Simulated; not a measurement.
# Nudged elastic band run: BClH$_{4}$O$_{2}$

Input:

```yaml
crystal:
  periodic: [false, false, false]
  atoms:
    - { symbol: B, position_ang: [0.036103, -0.177913, 0.288533] }
    - { symbol: H, position_ang: [-0.355164, -0.983356, 1.102187] }
    - { symbol: Cl, position_ang: [1.78513, -0.45359, -0.260858] }
    - { symbol: O, position_ang: [-0.814026, 0.266449, -0.719781] }
    - { symbol: H, position_ang: [-1.677265, -0.150018, -0.662009] }
    - { symbol: O, position_ang: [0.276518, 1.27276, 1.204599] }
    - { symbol: H, position_ang: [-0.147393, 1.922195, 0.618998] }
    - { symbol: H, position_ang: [1.234597, 1.420972, 1.120231] }
basis:
  gaussian: { orbitals: def2-SVP }
hamiltonian:
  xc: pbe0
neb:
  order_check: false
  images: 9
  f_tol: 0.05
  max_iterations: 60
  final_atoms:
    - { symbol: B, position_ang: [-0.08902826, 0.47295881, -0.60559714] }
    - { symbol: H, position_ang: [0.47938174, 0.03925575, 3.55707752] }
    - { symbol: Cl, position_ang: [1.30738626, -0.02639843, -1.61539207] }
    - { symbol: O, position_ang: [-1.33502341, 0.07014032, -0.91626877] }
    - { symbol: H, position_ang: [-1.36731398, -0.48831524, -1.69843665] }
    - { symbol: O, position_ang: [0.09925238, 1.25908899, 0.47428872] }
    - { symbol: H, position_ang: [1.02044754, 1.49848717, 0.61076726] }
    - { symbol: H, position_ang: [0.22339773, 0.29228163, 2.88546113] }
  initial_path:
    images:
      - { positions_ang: [[0.036103, -0.177913, 0.288533], [-0.355164, -0.983356, 1.102187], [1.78513, -0.45359, -0.260858], [-0.814026, 0.266449, -0.719781], [-1.677265, -0.150018, -0.662009], [0.276518, 1.27276, 1.204599], [-0.147393, 1.922195, 0.618998], [1.234597, 1.420972, 1.120231]] }
      - { positions_ang: [[0.03366466, -0.14325435, 0.23147442], [-0.33590072, -0.77788125, 1.18500507], [1.78209164, -0.4003977, -0.33091629], [-0.85938271, 0.23107558, -0.75909043], [-1.67418446, -0.25954118, -0.6885813], [0.30901991, 1.32839267, 1.07960371], [0.0925923, 1.8302255, 0.77060376], [0.99059937, 1.30887972, 1.20380105]] }
      - { positions_ang: [[0.03122633, -0.10859569, 0.17441584], [-0.31663744, -0.5724065, 1.26782315], [1.77905329, -0.34720539, -0.40097457], [-0.90473942, 0.19570216, -0.79839986], [-1.67110392, -0.36906436, -0.71515359], [0.34152181, 1.38402533, 0.95460841], [0.33257761, 1.73825601, 0.92220952], [0.74660174, 1.19678745, 1.2873711]] }
      - { positions_ang: [[0.02878799, -0.07393704, 0.11735726], [-0.29737416, -0.36693175, 1.35064122], [1.77601493, -0.29401309, -0.47103286], [-0.95009612, 0.16032875, -0.83770929], [-1.66802338, -0.47858754, -0.74172589], [0.37402372, 1.439658, 0.82961312], [0.57256291, 1.64628651, 1.07381529], [0.50260411, 1.08469517, 1.37094115]] }
      - { positions_ang: [[0.02634965, -0.03927839, 0.06029868], [-0.27811088, -0.161457, 1.4334593], [1.77297657, -0.24082079, -0.54109114], [-0.99545283, 0.12495533, -0.87701872], [-1.66494284, -0.58811072, -0.76829818], [0.40652563, 1.49529066, 0.70461783], [0.81254822, 1.55431701, 1.22542105], [0.25860647, 0.9726029, 1.4545112]] }
      - { positions_ang: [[0.02391131, -0.00461973, 0.00324009], [-0.2588476, 0.04401774, 1.51627737], [1.76993822, -0.18762848, -0.61114943], [-1.04080954, 0.08958191, -0.91632815], [-1.66186229, -0.6976339, -0.79487048], [0.43902753, 1.55092333, 0.57962254], [1.05253352, 1.46234751, 1.37702681], [0.01460884, 0.86051062, 1.53808125]] }
      - { positions_ang: [[0.0013234, 0.09089597, -0.11852735], [-0.11120173, 0.04306535, 1.9244374], [1.67742783, -0.15538247, -0.81199796], [-1.09965231, 0.08569359, -0.91631628], [-1.60295263, -0.65577017, -0.97558371], [0.3710725, 1.49255646, 0.55855577], [1.04611633, 1.46957545, 1.2237749], [0.05636662, 0.74686482, 1.80755723]] }
      - { positions_ang: [[-0.02126452, 0.18641168, -0.2402948], [0.03644414, 0.04211295, 2.33259743], [1.58491744, -0.12313646, -1.01284648], [-1.15849509, 0.08180528, -0.9163044], [-1.54404297, -0.61390644, -1.15629695], [0.30311747, 1.43418959, 0.53748901], [1.03969913, 1.47680338, 1.07052299], [0.0981244, 0.63321902, 2.07703321]] }
      - { positions_ang: [[-0.04385243, 0.28192739, -0.36206224], [0.18409, 0.04116055, 2.74075746], [1.49240705, -0.09089045, -1.21369501], [-1.21733786, 0.07791696, -0.91629253], [-1.48513331, -0.5720427, -1.33701018], [0.23516244, 1.37582273, 0.51642225], [1.03328193, 1.48403131, 0.91727108], [0.13988218, 0.51957322, 2.34650918]] }
      - { positions_ang: [[-0.06644035, 0.3774431, -0.48382969], [0.33173587, 0.04020815, 3.14891749], [1.39989666, -0.05864444, -1.41454354], [-1.27618063, 0.07402864, -0.91628065], [-1.42622365, -0.53017897, -1.51772342], [0.16720741, 1.31745586, 0.49535548], [1.02686474, 1.49125924, 0.76401917], [0.18163995, 0.40592743, 2.61598516]] }
      - { positions_ang: [[-0.08902826, 0.47295881, -0.60559714], [0.47938174, 0.03925575, 3.55707752], [1.30738626, -0.02639843, -1.61539207], [-1.33502341, 0.07014032, -0.91626877], [-1.36731398, -0.48831524, -1.69843665], [0.09925238, 1.25908899, 0.47428872], [1.02044754, 1.49848717, 0.61076726], [0.22339773, 0.29228163, 2.88546113]] }
```

Command:

```bash
$ dft run input.yaml --threads 1 --pin off --max-ram 2048MiB --backend cpu --events-out ev --progress --plain --runs-dir out
```

Output, in part (warnings, iteration lines, the closing report on the highest movable image, with atoms numbered from 0):

```
NEB end point (image 0): max|allowed force component| = 1.005e-2 eV/Å (the criterion of neb.relax_end_points is 1.000e-2)
NEB end point (image 10): max|allowed force component| = 2.309e-2 eV/Å (the criterion of neb.relax_end_points is 1.000e-2)
NEB iter   1: max|band force component| = 4.740e2 eV/Å  barrier→ = 80.3720 eV  barrier← = 81.2836 eV  Δτ_max = 0.2000 Å  (280 SCF iters)
NEB iter   2: max|band force component| = 1.918e2 eV/Å  barrier→ = 43.3165 eV  barrier← = 44.2280 eV  Δτ_max = 0.2000 Å  (296 SCF iters)
NEB iter   3: max|band force component| = 1.069e2 eV/Å  barrier→ = 21.8893 eV  barrier← = 22.8008 eV  Δτ_max = 0.2000 Å  (271 SCF iters)
NEB iter   4: max|band force component| = 5.324e1 eV/Å  barrier→ = 10.7542 eV  barrier← = 11.6658 eV  Δτ_max = 0.2000 Å  (257 SCF iters)
NEB iter   5: max|band force component| = 2.633e1 eV/Å  barrier→ = 5.0256 eV  barrier← = 5.9371 eV  Δτ_max = 0.2000 Å  (270 SCF iters)
NEB iter   6: max|band force component| = 1.237e1 eV/Å  barrier→ = 2.2267 eV  barrier← = 3.1382 eV  Δτ_max = 0.1395 Å  (255 SCF iters)
NEB iter   7: max|band force component| = 5.783e0 eV/Å  barrier→ = 1.2020 eV  barrier← = 2.1136 eV  Δτ_max = 0.1931 Å  (261 SCF iters)
NEB iter   8: max|band force component| = 3.692e0 eV/Å  barrier→ = 0.9786 eV  barrier← = 1.8902 eV  Δτ_max = 0.1988 Å  (268 SCF iters)
NEB iter   9: max|band force component| = 2.816e0 eV/Å  barrier→ = 0.5785 eV  barrier← = 1.4900 eV  Δτ_max = 0.1988 Å  (272 SCF iters)
NEB iter  10: max|band force component| = 2.755e0 eV/Å  barrier→ = 0.6924 eV  barrier← = 1.6040 eV  Δτ_max = 0.1007 Å  (258 SCF iters)
NEB iter  11: max|band force component| = 2.810e0 eV/Å  barrier→ = 0.7086 eV  barrier← = 1.6202 eV  Δτ_max = 0.0503 Å  (245 SCF iters)
NEB iter  12: max|band force component| = 1.451e0 eV/Å  barrier→ = 0.7099 eV  barrier← = 1.6214 eV  Δτ_max = 0.0503 Å  (250 SCF iters)
NEB iter  13: max|band force component| = 7.840e-1 eV/Å  barrier→ = 0.7195 eV  barrier← = 1.6311 eV  Δτ_max = 0.0501 Å  (251 SCF iters)
NEB iter  14: max|band force component| = 1.269e0 eV/Å  barrier→ = 0.7481 eV  barrier← = 1.6597 eV  CI = image 5  Δτ_max = 0.1002 Å  (251 SCF iters)
NEB iter  15: max|band force component| = 1.210e0 eV/Å  barrier→ = 0.9293 eV  barrier← = 1.8408 eV  CI = image 5  Δτ_max = 0.1012 Å  (254 SCF iters)
NEB iter  16: max|band force component| = 9.284e-1 eV/Å  barrier→ = 0.9408 eV  barrier← = 1.8524 eV  CI = image 5  Δτ_max = 0.2000 Å  (252 SCF iters)
NEB iter  17: max|band force component| = 7.668e-1 eV/Å  barrier→ = 1.0913 eV  barrier← = 2.0028 eV  CI = image 5  Δτ_max = 0.1973 Å  (262 SCF iters)
NEB iter  18: max|band force component| = 1.123e0 eV/Å  barrier→ = 1.1348 eV  barrier← = 2.0464 eV  CI = image 5  Δτ_max = 0.1008 Å  (242 SCF iters)
NEB iter  19: max|band force component| = 5.934e-1 eV/Å  barrier→ = 1.0848 eV  barrier← = 1.9964 eV  CI = image 5  Δτ_max = 0.0383 Å  (239 SCF iters)
NEB iter  20: max|band force component| = 2.365e-1 eV/Å  barrier→ = 1.0702 eV  barrier← = 1.9818 eV  CI = image 5  Δτ_max = 0.0378 Å  (232 SCF iters)
NEB iter  21: max|band force component| = 1.736e-1 eV/Å  barrier→ = 1.0663 eV  barrier← = 1.9778 eV  CI = image 5  Δτ_max = 0.0258 Å  (231 SCF iters)
NEB iter  22: max|band force component| = 4.769e-2 eV/Å  barrier→ = 1.0660 eV  barrier← = 1.9776 eV  CI = image 5  Δτ_max = 0.0000 Å  (456 SCF iters)
Total energy: -17342.62031214 eV, -637.3295412207 hartree
Atom 0 at    -0.022637     0.219548     0.206877 Å, force     0.026597    -0.000244     0.006895 eV/Å
Atom 1 at    -0.238153    -0.323703     1.462369 Å, force    -0.012117    -0.011493     0.019740 eV/Å
Atom 2 at     1.510002    -0.559943    -0.396173 Å, force     0.027839     0.000363    -0.003152 eV/Å
Atom 3 at    -1.146219     0.199429    -0.570516 Å, force    -0.029485    -0.004517    -0.031908 eV/Å
Atom 4 at    -1.172625    -0.559529    -1.158723 Å, force    -0.023714    -0.002532    -0.011550 eV/Å
Atom 5 at     0.226847     1.619530     0.803065 Å, force    -0.018820     0.005799     0.007467 eV/Å
Atom 6 at     1.171278     1.823427     0.757431 Å, force     0.013137    -0.005399    -0.000116 eV/Å
Atom 7 at     0.010007     0.698740     1.587570 Å, force     0.016563     0.018022     0.012623 eV/Å
Dipole moment:     0.145141     0.023208     0.180239 e Å
```

The run converged. Neighbouring images differ by up to 1.5 eV, so the band resolves the path poorly. A vibrational analysis at the climbing image gives one clearly imaginary mode, 1377i cm⁻¹: a first-order saddle point. The orbitals stay closed-shell, which can raise the energy where a bond breaks towards radicals; this wasn't checked here.

Final band (atoms are numbered from 1 in the order of the input):

```
image  path coordinate (Å)  energy (kJ/mol)  B1–H2 (Å)  O6–H8 (Å)  H2–H8 (Å)
    0                 0.00              0.0       1.21       0.97       2.88
    1                 0.70              2.5       1.21       0.97       2.66
    2                 1.41              4.7       1.21       0.97       2.41
    3                 2.11             13.1       1.22       0.97       2.26
    4                 2.81             24.0       1.23       0.97       1.87
    5                 3.52            102.9       1.38       1.23       1.06
    6                 4.29            -46.5       2.09       1.96       0.77
    7                 5.06            -83.3       2.82       2.53       0.76
    8                 5.83            -86.7       3.42       2.66       0.76
    9                 6.60            -87.6       3.85       2.61       0.76
   10                 7.36            -88.0       4.22       2.60       0.76
```

Run time: 8.9 min on 1 thread of Arm Neoverse V1, with other jobs on the host, peak memory 0.15 GiB.
